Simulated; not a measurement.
`N#C[SiH](Cl)[SiH2]F` + `OC[SeH]` → `F[SiH2]OC[SeH]` + `N#C[SiH2]Cl`  (cleavage of the Si–Si bond)

Program: an electronic-structure code. Geometries: PBE0-D4/def2-TZVP. ΔE: electronic, gas phase. CCSD(T)/CBS is the MP2 limit (def2-TZVPP, def2-QZVPP) plus CCSD(T) − MP2 in def2-TZVPP, frozen cores. DFT in def2-TZVPP. B3LYP here is the variant with VWN-RPA as its local correlation; programs differ in this. HSE06 is defined as in plane-wave codes. For Se outer-core shells are correlated without core-valence functions, which leaves a few kJ/mol of doubt a bond. Scalar relativity is left out up to krypton. Each species was taken in one conformer, which may not be the lowest.

```json
{"level": "LDA (SPW92)", "ΔE (kcal/mol)": "-25.1", "difference from CCSD(T)/CBS": "4.6"}
{"level": "PBE-D4", "ΔE (kcal/mol)": "-23.0", "difference from CCSD(T)/CBS": "6.7"}
{"level": "B97M-V", "ΔE (kcal/mol)": "-28.0", "difference from CCSD(T)/CBS": "1.7"}
{"level": "B3LYP-D4", "ΔE (kcal/mol)": "-28.5", "difference from CCSD(T)/CBS": "1.2"}
{"level": "r2SCANh-D4", "ΔE (kcal/mol)": "-28.1", "difference from CCSD(T)/CBS": "1.6"}
{"level": "r2SCAN0-D4", "ΔE (kcal/mol)": "-28.6", "difference from CCSD(T)/CBS": "1.1"}
{"level": "HSE06-D4", "ΔE (kcal/mol)": "-24.9", "difference from CCSD(T)/CBS": "4.8"}
{"level": "PBE", "ΔE (kcal/mol)": "-22.7", "difference from CCSD(T)/CBS": "7.0"}
{"level": "revPBE", "ΔE (kcal/mol)": "-21.7", "difference from CCSD(T)/CBS": "8.0"}
{"level": "r2SCAN", "ΔE (kcal/mol)": "-27.7", "difference from CCSD(T)/CBS": "2.0"}
{"level": "CAM-B3LYP", "ΔE (kcal/mol)": "-30.2", "difference from CCSD(T)/CBS": "-0.5"}
{"level": "RPA@PBE/def2-TZVPP", "ΔE (kcal/mol)": "-29.9", "difference from CCSD(T)/CBS": "-0.2"}
{"level": "HF/def2-TZVPP", "ΔE (kcal/mol)": "-33.4", "difference from CCSD(T)/CBS": "-3.7"}
{"level": "SCS-MP2/def2-TZVPP", "ΔE (kcal/mol)": "-32.0", "difference from CCSD(T)/CBS": "-2.3"}
{"level": "CCSD/def2-TZVPP", "ΔE (kcal/mol)": "-30.4", "difference from CCSD(T)/CBS": "-0.7"}
{"level": "SCS-MP2/def2-QZVPP", "ΔE (kcal/mol)": "-32.0", "difference from CCSD(T)/CBS": "-2.3"}
{"level": "CCSD(T)/CBS", "ΔE (kcal/mol)": "-29.7", "difference from CCSD(T)/CBS": "0"}
```

Largest T1 diagnostic among the species: 0.012.

From PBE to PBE0 (25 % exact exchange), in def2-TZVPP and without D4, ΔE moves by −2.1 kcal/mol. In def2-TZVPP, CCSD(T) changes the Hartree–Fock value by +3.5 kcal/mol (the triples alone add +0.5 kcal/mol) and MP2 changes it by +1.8 kcal/mol.

CCSD(T)/CBS has its own doubt, a few kJ/mol and more with outer-core shells, so smaller differences from it don't rank the levels.

Wall times of runs on species here (6 to 10 atoms): PBE-D4/def2-TZVPP single point (4 runs), 1.7 to 3 s each; B3LYP-D4/def2-TZVPP single point (4 runs), 2.5 to 6.5 s each; r2SCAN0-D4/def2-TZVPP single point (4 runs), 3.5 to 7 s each; B97M-V/def2-TZVPP single point (4 runs), 4.6 to 12 s each; PBE0-D4/def2-TZVP relaxation (4 runs), 15 to 52 s each; CCSD(T)/def2-TZVPP single point (4 runs), 22 s to 4.1 min each. They ran on 2 to 4 threads of Arm Neoverse V2 or Intel Xeon Platinum 8488C (where recorded). Some hosts were shared, and the program was a development build.
